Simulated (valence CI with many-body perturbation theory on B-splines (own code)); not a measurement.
## Cf LXXXV: electric-dipole lines

Method: configuration interaction combined with many-body perturbation theory (CI+MBPT): four valence electrons over a frozen Dirac-Fock core [Ne], radial functions for each j: 11 s, 11 p, 9 d, 7 f, 5 g, 2 h, 1 i, with the one-electron correlation potential Σ1, the two-electron term Σ2, the three-electron term Σ3, Breit, model QED; selected CI, second order for the rest (own B-spline code, finite nucleus).

The last digits are not significant, and no measured levels were compared; by estimate large intervals hold to a few tenths of a per cent, small ones and those within an open d or f shell to about a per cent.

Lines 51 to 100 of 280 in falling wavelength, among levels below 290.09 Ry, chosen from the strongest by gf and those to the six lowest levels. Wavelengths and rates use the calculated energies. Electric multipoles are in the length gauge, E1 and E2 with the static RPA response of the core. Weak lines are less certain than strong ones. Lines between different terms over intervals too small for the method are left out, as are lines whose strength nearly cancels. The highest levels of a list are the least certain.

Levels are named by their leading jj configuration (3d3/2^4 stands for four electrons in 3d with j = 3/2), which in mixed levels can hold well under half, so a name can repeat and another be missing. Letters in brackets count levels of one name in rising energy.

```
λ vac (Å)                           Upper                           Lower   A (s⁻¹)  log gf  Branch %
    40.81  (3s 3p1/2 3p3/2 3d5/2) J=3 [c]          (3s^2 3p3/2 3d5/2) J=4  6.76e+10   -0.93       0.3
    40.62      (3s 3p1/2 3d3/2^2) J=2 [a]  (3s 3p1/2 3p3/2 3d3/2) J=3 [a]  4.65e+10   -1.24       3.2
    40.58          (3s 3p1/2^2 3p3/2) J=1          (3s^2 3p1/2 3p3/2) J=1  3.47e+10   -1.59       0.6
    40.36  (3s 3p1/2 3p3/2 3d5/2) J=4 [c]          (3s^2 3p3/2 3d5/2) J=4  3.74e+10   -1.09       0.3
    40.06  (3s 3p1/2 3p3/2 3d3/2) J=2 [d]          (3s^2 3p3/2 3d3/2) J=3  5.99e+10   -1.14       0.1
    39.67           (3p1/2^2 3p3/2^2) J=2          (3s 3p1/2 3p3/2^2) J=3  1.39e+11   -0.79       1.3
    39.66          (3s 3p1/2 3d3/2^2) J=3      (3s 3p1/2 3p3/2 3d3/2) J=4  1.09e+11   -0.75       5.5
    39.54      (3s 3p1/2 3p3/2 3d3/2) J=4          (3s 3p1/2 3p3/2^2) J=3  1.35e+10   -1.55      10.1
    39.42          (3s^2 3p1/2 3d3/2) J=2          (3s^2 3p1/2 3p3/2) J=1  7.95e+07   -4.03       0.3
    39.41      (3s 3p1/2 3d3/2^2) J=2 [b]           (3p1/2^2 3p3/2^2) J=2  3.88e+10   -1.35       0.3
    38.74       (3p1/2^2 3p3/2 3d3/2) J=1           (3p1/2^2 3p3/2^2) J=2  1.46e+11   -1.01       1.6
    38.56          (3s 3p1/2^2 3d3/2) J=1          (3s 3p1/2^2 3p3/2) J=2  1.44e+10   -2.02      11.7
    37.25          (3s 3p1/2^2 3d3/2) J=2          (3s 3p1/2^2 3p3/2) J=2  1.61e+10   -1.78      13.1
    36.85       (3p1/2^2 3p3/2 3d3/2) J=3      (3s 3p1/2 3p3/2 3d3/2) J=4  5.16e+10   -1.13       0.2
    36.60      (3s 3p1/2 3d3/2^2) J=2 [b]  (3s 3p1/2 3p3/2 3d3/2) J=3 [a]  5.73e+10   -1.24       0.4
    32.87          (3s^2 3p1/2 3d3/2) J=1          (3s^2 3p1/2 3p3/2) J=2  2.29e+10   -1.95       0.0
    31.85          (3s^2 3p1/2 3d3/2) J=1          (3s^2 3p1/2 3p3/2) J=1  2.16e+09   -3.01       0.0
    23.01  (3s 3p1/2 3p3/2 3d5/2) J=2 [b]          (3s^2 3p3/2 3d3/2) J=2  8.87e+10   -1.45       1.2
    22.70          (3s 3p1/2^2 3d5/2) J=2          (3s^2 3p1/2 3d3/2) J=1  1.54e+11   -1.23      11.9
    22.44  (3s 3p1/2 3p3/2 3d5/2) J=4 [b]          (3s^2 3p3/2 3d3/2) J=3  6.87e+10   -1.33       2.3
    21.64  (3s 3p1/2 3p3/2 3d5/2) J=3 [d]          (3s^2 3p3/2 3d3/2) J=2  6.43e+10   -1.50       0.3
    21.40  (3s 3p1/2 3p3/2 3d5/2) J=1 [a]      (3s 3p1/2 3p3/2^2) J=1 [b]  1.71e+11   -1.45       7.7
    20.66          (3s 3p1/2^2 3d5/2) J=3          (3s^2 3p1/2 3d3/2) J=2  1.78e+10   -2.10       1.5
    20.57  (3s 3p1/2 3p3/2 3d5/2) J=1 [b]      (3s 3p1/2 3p3/2^2) J=1 [b]  1.68e+11   -1.49       1.8
    20.21  (3s 3p1/2 3p3/2 3d5/2) J=2 [b]      (3s 3p1/2 3p3/2^2) J=2 [b]  3.61e+11   -0.96       5.1
    19.96          (3s 3p1/2^2 3d5/2) J=2          (3s^2 3p1/2 3d3/2) J=2  4.52e+08   -3.87       0.0
    19.95  (3s 3p1/2 3p3/2 3d5/2) J=1 [c]      (3s 3p1/2 3p3/2^2) J=1 [b]  4.11e+11   -1.13       9.3
    19.94  (3s 3p1/2 3p3/2 3d5/2) J=3 [c]      (3s 3p1/2 3p3/2^2) J=2 [b]  2.16e+11   -1.05       1.1
    19.90          (3s^2 3p3/2 3d5/2) J=2              (3s^2 3p3/2^2) J=2  8.74e+11   -0.59      83.3
    19.90          (3s^2 3d3/2 3d5/2) J=3          (3s^2 3p3/2 3d3/2) J=2  1.20e+12   -0.30       2.0
    19.89  (3s 3p1/2 3p3/2 3d5/2) J=1 [a]          (3s 3p1/2 3p3/2^2) J=0  3.57e+11   -1.20      16.1
    19.84      (3s 3p1/2 3p3/2 3d5/2) J=0      (3s 3p1/2 3p3/2^2) J=1 [b]  1.39e+12   -1.09      28.9
    19.74          (3s^2 3p1/2 3d5/2) J=2          (3s^2 3p1/2 3p3/2) J=2  1.76e+11   -1.29      11.9
    19.68          (3s 3p1/2^2 3d5/2) J=2          (3s 3p1/2^2 3p3/2) J=1  8.27e+11   -0.62      63.8
    19.66  (3s 3p1/2 3p3/2 3d5/2) J=3 [b]          (3s 3p1/2 3p3/2^2) J=3  9.23e+11   -0.43      20.0
    19.64  (3s 3p1/2 3p3/2 3d5/2) J=2 [a]      (3s 3p1/2 3p3/2^2) J=2 [a]  8.54e+11   -0.61      18.1
    19.63          (3s^2 3p1/2 3d5/2) J=3          (3s^2 3p1/2 3p3/2) J=2  1.17e+12   -0.32     100.0
    19.50          (3s^2 3d3/2 3d5/2) J=2          (3s^2 3p3/2 3d3/2) J=2  5.31e+11   -0.82       0.9
    19.46  (3s 3p1/2 3p3/2 3d5/2) J=4 [b]          (3s 3p1/2 3p3/2^2) J=3  7.94e+11   -0.39      26.3
    19.46  (3s 3p1/2 3p3/2 3d5/2) J=2 [d]      (3s 3p1/2 3p3/2^2) J=1 [b]  1.53e+12   -0.36       3.9
    19.45          (3s^2 3p3/2 3d5/2) J=1              (3s^2 3p3/2^2) J=0  1.39e+12   -0.63      75.6
    19.41          (3s^2 3d3/2 3d5/2) J=2          (3s^2 3p3/2 3d3/2) J=1  9.54e+11   -0.57       1.5
    19.37          (3s^2 3p1/2 3d5/2) J=2          (3s^2 3p1/2 3p3/2) J=1  1.30e+12   -0.44      88.1
    19.35          (3s 3p1/2^2 3d5/2) J=3          (3s 3p1/2^2 3p3/2) J=2  1.10e+12   -0.36      90.3
    19.33  (3s 3p1/2 3p3/2 3d5/2) J=2 [c]      (3s 3p1/2 3p3/2^2) J=1 [a]  1.32e+12   -0.43      19.5
    19.31          (3s^2 3d3/2 3d5/2) J=3          (3s^2 3p3/2 3d3/2) J=3  1.66e+11   -1.19       0.3
    19.30  (3s 3p1/2 3p3/2 3d5/2) J=2 [b]          (3s 3p1/2 3p3/2^2) J=3  2.96e+11   -1.08       4.2
    19.28  (3s 3p1/2 3p3/2 3d5/2) J=1 [c]      (3s 3p1/2 3p3/2^2) J=1 [a]  9.37e+11   -0.80      21.2
    19.25  (3s 3p1/2 3p3/2 3d5/2) J=3 [a]      (3s 3p1/2 3p3/2^2) J=2 [a]  1.71e+12   -0.18      83.0
    19.23          (3s^2 3d3/2 3d5/2) J=1          (3s^2 3p3/2 3d3/2) J=0  7.18e+11   -0.92       1.2
```

(1) How does gf follow from A for the line at 19.33 Å?

Answers

(1) gf = 1.4992 × (2J+1)_upper × A / σ², with σ = 5174425 cm⁻¹ and 2J+1 = 5: gf = 0.370.

The run behind this took 3.1 min of wall time on one thread of Intel Xeon 6975P-C (Granite Rapids). The host was shared with other jobs, which can slow a run.
